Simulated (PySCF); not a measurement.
Here is a job for PySCF.
```python
from pyscf import gto, scf, dft

mol = gto.Mole()
mol.atom = '''
    O     1.15623491   -0.01312691    0.00983414
    C    -0.02457140    0.19152173    0.00045866
    O    -1.11548103   -0.30452915   -0.01059486
    H    -0.17860263    1.39211811    0.00333384
'''
mol.basis = 'def2-svpd'
mol.spin = 1
mol.verbose = 4
mol.build()

mf = dft.UKS(mol)
mf.xc = 'b3lyp'
mf = mf.density_fit(auxbasis='def2-universal-jkfit')
mf.kernel()
```

**Question.** What does this run give for the Mulliken (on the basis functions themselves) charges in atom order, dipole moment, total energy?

**Answer.** 
```yaml
Mulliken (on the basis functions themselves) charges in atom order: O1 -0.32, C2 0.52, O3 -0.32, H4 0.11
dipole_moment: 1.60 D
total_energy: -188.952309 Ha
```

These values belong to the state on which the SCF converged, which isn't shown to be the lowest.
